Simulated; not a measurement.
The numbers below are computed, except where a source is named.
No2.5+, 99.5 electrons, occupied as [Xe] 4f14 5d10 5f14 6s(up 1, down 0.5) 6p6 (fractional occupations, a model configuration).

Level of theory: scalar-relativistic Kohn-Sham, r2SCAN, spin-polarised, spherical densities, finite nucleus; meta-GGA in the generalised Kohn-Sham scheme; Fermi nuclear charge, rms radius 5.9 fm (estimated from 0.836 A^(1/3) + 0.57 fm) (a radial shooting solver on a logarithmic mesh with Libxc functionals).

Energy parts (hartree):
part                       energy
total                 -36543.8544
kinetic                45163.4072
electron-nucleus      -94465.3164
Hartree                13329.0919
exchange-correlation    -571.0369

Orbitals (lengths in bohr, moments of r in powers of bohr; r(90%) holds 90 % of the orbital's charge):
orbital  occ.  eigenvalue (hartree)  r(90%)      <r>   <1/r>       <r^4>
1s up       1             -5516.745  0.0218  0.01161   149.8   1.106e-07
1s down     1             -5516.743  0.0218  0.01161   149.8   1.106e-07
2s up       1             -1076.961  0.0765  0.04868   35.42  0.00001432
2s down     1             -1076.960  0.0765  0.04868   35.42  0.00001432
2p up       3             -857.3423  0.0770  0.04691   27.63  0.00001474
2p down     3             -857.3413  0.0770  0.04691   27.63  0.00001474
3s up       1             -281.6846   0.186   0.1260   12.90   0.0005031
3s down     1             -281.6835   0.186   0.1260   12.90   0.0005031
3p up       3             -221.9519   0.199   0.1328   10.76   0.0006589
3p down     3             -221.9508   0.199   0.1328   10.76   0.0006589
3d up       5             -178.1178   0.188   0.1216   9.830   0.0005190
3d down     5             -178.1167   0.188   0.1216   9.830   0.0005190
4s up       1             -76.71041   0.386   0.2701   5.650    0.009654
4s down     1             -76.70780   0.386   0.2701   5.650    0.009654
4p up       3             -57.24143   0.426   0.2955   4.821     0.01425
4p down     3             -57.23864   0.426   0.2955   4.822     0.01424
4d up       5             -40.44986   0.450   0.3054   4.341     0.01749
4d down     5             -40.44676   0.450   0.3054   4.341     0.01749
4f up       7             -23.71411   0.451   0.2946   3.995     0.01742
4f down     7             -23.71127   0.451   0.2946   3.995     0.01742
5s up       1             -18.37284   0.771   0.5476   2.611      0.1565
5s down     1             -18.36819   0.771   0.5476   2.610      0.1564
5p up       3             -12.13886   0.883   0.6225   2.208      0.2685
5p down     3             -12.13458   0.883   0.6223   2.208      0.2680
5d up       5              -6.32976    1.04   0.7170   1.860      0.5129
5d down     5              -6.32258    1.04   0.7163   1.862      0.5105
5f up       7              -1.04948    1.64    1.027   1.300       3.484
5f down     7              -1.03723    1.64    1.027   1.300       3.520
6s up       1              -3.22845    1.72    1.205   1.105       3.801
6s down   0.5              -3.20163    1.72    1.206   1.104       3.826
6p up       3              -1.78512    2.20    1.522  0.8471       10.13
6p down     3              -1.76670    2.21    1.528  0.8430       10.32

The highest occupied level is 5f down at -28.225 eV. The spin density at the nucleus is 2091 e/bohr^3 (1s 8, 2s 3, 3s 2, 4s 1, 5s 7, 6s 2070). Summed over all electrons, <r^2> = 48.85 bohr^2, which gives a Langevin (diamagnetic) susceptibility term of -38.7 x 10^-6 cm^3/mol. The density falls to 0.001 e/bohr^3 at r = 3.32 bohr.

The calculation behind this took 0.26 s of wall time on one thread (processor not recorded).
